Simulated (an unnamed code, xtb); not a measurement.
One start, two levels: Cl3K3, start arrangement: ladder, atoms in the order K-Cl-K-Cl-K-Cl.

```xyz
6

K      3.0373    -1.6810     0.2357
Cl     2.8731     0.6086    -1.8659
K     -0.0821     1.1448    -1.0508
Cl     0.0821    -1.1448     1.0508
K     -2.8731    -0.6086     1.8659
Cl    -3.0373     1.6810    -0.2357
```
Charge 0, spin multiplicity 1.

With GFN2-xTB in xtb 6.7.1 the first stationary point (minimum) lies 10.8 kcal/mol below the start; the network of the start is kept, and the end is planar, 7 bonds (2 Cl with 2 neighbours, 1 Cl with 3 neighbours, 2 K with 2 neighbours, 1 K with 3 neighbours); point group C2v.

**Question.** What does PBE-D3(BJ)/def2-TZVP, restricted as run in the unnamed code give from the same start?

**Answer.** The same connectivity: the first stationary point (very flat minimum (lowest mode 14 cm⁻¹; its symmetry is not resolved)) lies 7.17 kcal/mol below the start; the network of the start is kept, and the end is planar, 7 bonds (2 Cl with 2 neighbours, 1 Cl with 3 neighbours, 2 K with 2 neighbours, 1 K with 3 neighbours); point group C2v.
Distances (Å): K1–Cl2 2.836, K1–Cl4 2.926, Cl2–K3 2.957, K3–Cl4 3.234, K3–Cl6 2.957, Cl4–K5 2.926, K5–Cl6 2.836; angles (°): Cl2–K1–Cl4 97.7, K1–Cl2–K3 90.1, Cl2–K3–Cl4 88.9, Cl2–K3–Cl6 177.7, Cl4–K3–Cl6 88.9, K1–Cl4–K3 83.3, K1–Cl4–K5 166.7, K3–Cl4–K5 83.3, Cl4–K5–Cl6 97.7, K3–Cl6–K5 90.1.  Bonds are judged by distance (1.2 times the sum of covalent radii, 1.32 for bridging hydrogen, 1.5 where pieces are held stiffly; atoms across a flat four-ring of two O, N, S or halogen bridges, and doubly bridged s-block atoms, are not joined).
